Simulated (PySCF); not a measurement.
Isomers of C7H16N2.

All values: PBE0/pcSseg-1 (PySCF) at GFN2-xTB geometries, gas phase, one conformer each.

(1) Rank by HOMO–LUMO gap, lowest first.
A. `[CH3:1][N:2]([CH3:3])[N:4]1[CH2:5][CH2:6][CH2:7][CH2:8][CH2:9]1` with C1–N2–N4–C5 -83°, N2–N4–C5–C6 166°, N4–C5–C6–C7 59°, C5–C6–C7–C8 -55°, C6–C7–C8–C9 55°
B. `[CH3:1][CH2:2][N:3]1[CH2:4][CH2:5][CH2:6][N:7]1[CH2:8][CH3:9]` with C1–C2–N3–C4 177°, C6–N7–C8–C9 84°, C2–N3–C4–C5 89°, N3–C4–C5–C6 19°, C4–C5–C6–N7 1°, C5–C6–N7–C8 103°
C. `[CH3:1][CH2:2][NH:3][N:4]1[CH2:5][CH2:6][CH2:7][CH2:8][CH2:9]1` with C1–C2–N3–N4 174°, C2–N3–N4–C5 85°, N3–N4–C5–C6 -174°, N4–C5–C6–C7 -59°, C5–C6–C7–C8 56°, C6–C7–C8–C9 -56°
D. `[CH2:1]=[CH:2][N:3]([CH3:4])[NH:5][CH2:6][CH2:7][CH2:8][CH3:9]` with C1–C2–N3–C4 167°, C2–N3–N5–C6 69°, N3–N5–C6–C7 -172°, N5–C6–C7–C8 -62°, C6–C7–C8–C9 179°
E. `[CH2:1]=[CH:2][N:3]([CH2:4][CH3:5])[NH:6][CH:7]([CH3:8])[CH3:9]` with C1–C2–N3–C4 156°, C2–N3–C4–C5 -72°, C2–N3–N6–C7 -87°, N3–N6–C7–C8 -71°

(2) Rank by the lowest Hirshfeld charge on any atom, highest value first.
A. `[CH3:1][CH:2]([CH3:3])[N:4]([NH2:5])[CH:6]1[CH2:7][CH2:8][CH2:9]1` with C1–C2–N4–N5 66°, C2–N4–N5–H 88° and -154°, C2–N4–C6–C7 166°, N4–C6–C7–C8 -133°, C6–C7–C8–C9 15°, C7–C8–C9–C6 -15°, N4–C6–C9–C8 132°
B. `[CH3:1]/[CH:2]=[N:3]\[N:4]([CH2:5][CH3:6])[CH:7]([CH3:8])[CH3:9]` with C2–N3–N4–C5 6°, N3–N4–C5–C6 89°, N3–N4–C7–C8 64°
C. `[CH3:1][N:2]([CH3:3])[N:4]1[CH2:5][CH2:6][CH2:7][CH2:8][CH2:9]1` with C1–N2–N4–C5 -83°, N2–N4–C5–C6 166°, N4–C5–C6–C7 59°, C5–C6–C7–C8 -55°, C6–C7–C8–C9 55°
D. `[CH3:1][CH2:2][CH2:3][NH:4][N:5]([CH3:6])[CH:7]1[CH2:8][CH2:9]1` with C1–C2–C3–N4 179°, C2–C3–N4–N5 62°, C3–N4–N5–C6 -153°, N4–N5–C7–C8 -92°

(3) Rank by the lowest IAO charge on any atom, highest value first.
A. `[CH3:1][CH2:2][N:3]([CH3:4])[N:5]([CH3:6])[CH:7]1[CH2:8][CH2:9]1` with C1–C2–N3–C4 -169°, C2–N3–N5–C6 81°, N3–N5–C7–C8 133°
B. `[CH3:1][N:2]([CH3:3])[N:4]1[CH2:5][CH2:6][CH2:7][CH2:8][CH2:9]1` with C1–N2–N4–C5 -83°, N2–N4–C5–C6 166°, N4–C5–C6–C7 59°, C5–C6–C7–C8 -55°, C6–C7–C8–C9 55°
C. `[CH3:1][CH2:2][C@H:3]([CH3:4])/[C:5]([CH3:6])=[N:7]/[NH:8][CH3:9]` with C1–C2–C3–C4 -175°, C2–C3–C5–C6 65°, C5–N7–N8–C9 -159°
D. `[CH3:1][CH:2]([CH3:3])[N:4]([NH2:5])[CH:6]1[CH2:7][CH2:8][CH2:9]1` with C1–C2–N4–N5 66°, C2–N4–N5–H 88° and -154°, C2–N4–C6–C7 166°, N4–C6–C7–C8 -133°, C6–C7–C8–C9 15°, C7–C8–C9–C6 -15°, N4–C6–C9–C8 132°
E. `[CH2:1]=[CH:2][N:3]([CH2:4][CH3:5])[NH:6][CH:7]([CH3:8])[CH3:9]` with C1–C2–N3–C4 156°, C2–N3–C4–C5 -72°, C2–N3–N6–C7 -87°, N3–N6–C7–C8 -71°

Results:

(1) D (6.51 eV), E (6.69 eV), B (7.35 eV), A (7.52 eV), C (7.95 eV).

(2) C (-0.083 e), D (-0.119 e), B (-0.131 e), A (-0.171 e).

(3) B (-0.319 e), A (-0.418 e), E (-0.439 e), C (-0.461 e), D (-0.478 e).

All values together:

```
              SMILES  μ (D)  HOMO (eV)  LUMO (eV)  lowest IAO charge (e)  highest IAO charge (e)  lowest Hirshfeld charge (e)  highest Hirshfeld charge (e)
    C/C=N\N(CC)C(C)C   1.89      -5.55       0.90             -0.457 (C)              +0.154 (H)                   -0.131 (C)                    +0.047 (H)
         CCNN1CCCCC1   1.15      -6.41       1.54             -0.423 (C)              +0.209 (H)                   -0.121 (C)                    +0.093 (H)
CC[C@H](C)/C(C)=N/NC   1.73      -5.84       0.82             -0.461 (C)              +0.225 (H)                   -0.123 (C)                    +0.107 (H)
       CN(C)N1CCCCC1   0.90      -6.06       1.46             -0.319 (C)              +0.157 (H)                   -0.083 (C)                    +0.044 (H)
       CCCNN(C)C1CC1   1.29      -6.37       1.48             -0.419 (C)              +0.213 (H)                   -0.119 (C)                    +0.094 (H)
      C=CN(CC)NC(C)C   0.43      -5.67       1.02             -0.439 (C)              +0.231 (H)                   -0.172 (C)                    +0.099 (H)
         CCN1CCCN1CC   1.38      -6.11       1.25             -0.419 (C)              +0.152 (H)                   -0.130 (C)                    +0.045 (H)
      C=CCNN(C)C(C)C   1.25      -6.24       0.35             -0.441 (C)              +0.218 (H)                   -0.132 (C)                    +0.096 (H)
     CC(C)N(N)C1CCC1   1.52      -6.17       1.23             -0.478 (N)              +0.255 (H)                   -0.171 (N)                    +0.110 (H)
        C=CN(C)NCCCC   0.97      -5.50       1.01             -0.441 (C)              +0.245 (H)                   -0.173 (C)                    +0.107 (H)
     CCN(C)N(C)C1CC1   1.09      -6.07       1.47             -0.418 (C)              +0.156 (H)                   -0.129 (C)                    +0.047 (H)
   CC(C)N1NCC[C@H]1C   1.56      -6.09       1.29             -0.419 (C)              +0.246 (H)                   -0.133 (C)                    +0.105 (H)
```

Conformers: `[CH3:1]/[CH:2]=[N:3]\[N:4]([CH2:5][CH3:6])[CH:7]([CH3:8])[CH3:9]` with C2–N3–N4–C5 6°, N3–N4–C5–C6 89°, N3–N4–C7–C8 64°; `[CH3:1][CH2:2][NH:3][N:4]1[CH2:5][CH2:6][CH2:7][CH2:8][CH2:9]1` with C1–C2–N3–N4 174°, C2–N3–N4–C5 85°, N3–N4–C5–C6 -174°, N4–C5–C6–C7 -59°, C5–C6–C7–C8 56°, C6–C7–C8–C9 -56°; `[CH3:1][CH2:2][C@H:3]([CH3:4])/[C:5]([CH3:6])=[N:7]/[NH:8][CH3:9]` with C1–C2–C3–C4 -175°, C2–C3–C5–C6 65°, C5–N7–N8–C9 -159°; `[CH3:1][N:2]([CH3:3])[N:4]1[CH2:5][CH2:6][CH2:7][CH2:8][CH2:9]1` with C1–N2–N4–C5 -83°, N2–N4–C5–C6 166°, N4–C5–C6–C7 59°, C5–C6–C7–C8 -55°, C6–C7–C8–C9 55°; `[CH3:1][CH2:2][CH2:3][NH:4][N:5]([CH3:6])[CH:7]1[CH2:8][CH2:9]1` with C1–C2–C3–N4 179°, C2–C3–N4–N5 62°, C3–N4–N5–C6 -153°, N4–N5–C7–C8 -92°; `[CH2:1]=[CH:2][N:3]([CH2:4][CH3:5])[NH:6][CH:7]([CH3:8])[CH3:9]` with C1–C2–N3–C4 156°, C2–N3–C4–C5 -72°, C2–N3–N6–C7 -87°, N3–N6–C7–C8 -71°; `[CH3:1][CH2:2][N:3]1[CH2:4][CH2:5][CH2:6][N:7]1[CH2:8][CH3:9]` with C1–C2–N3–C4 177°, C6–N7–C8–C9 84°, C2–N3–C4–C5 89°, N3–C4–C5–C6 19°, C4–C5–C6–N7 1°, C5–C6–N7–C8 103°; `[CH2:1]=[CH:2][CH2:3][NH:4][N:5]([CH3:6])[CH:7]([CH3:8])[CH3:9]` with C1–C2–C3–N4 132°, C2–C3–N4–N5 169°, C3–N4–N5–C6 87°, N4–N5–C7–C8 65°; `[CH3:1][CH:2]([CH3:3])[N:4]([NH2:5])[CH:6]1[CH2:7][CH2:8][CH2:9]1` with C1–C2–N4–N5 66°, C2–N4–N5–H 88° and -154°, C2–N4–C6–C7 166°, N4–C6–C7–C8 -133°, C6–C7–C8–C9 15°, C7–C8–C9–C6 -15°, N4–C6–C9–C8 132°; `[CH2:1]=[CH:2][N:3]([CH3:4])[NH:5][CH2:6][CH2:7][CH2:8][CH3:9]` with C1–C2–N3–C4 167°, C2–N3–N5–C6 69°, N3–N5–C6–C7 -172°, N5–C6–C7–C8 -62°, C6–C7–C8–C9 179°; `[CH3:1][CH2:2][N:3]([CH3:4])[N:5]([CH3:6])[CH:7]1[CH2:8][CH2:9]1` with C1–C2–N3–C4 -169°, C2–N3–N5–C6 81°, N3–N5–C7–C8 133°; `[CH3:1][CH:2]([CH3:3])[N:4]1[NH:5][CH2:6][CH2:7][C@H:8]1[CH3:9]` with C1–C2–N4–N5 -167°, C2–N4–N5–C6 -99°, N4–N5–C6–C7 -37°, N5–C6–C7–C8 31°, C6–C7–C8–C9 -135°.

Run times: 12 timed runs behind this (PBE0/pcSseg-1 NMR shielding; inputs of 25 atoms) took 41 s to 2.6 min of wall time each (median 70 s), on one thread of various AMD EPYC, Arm Neoverse and Intel Xeon processors (where recorded). Some hosts were shared with other jobs, which can slow a run.
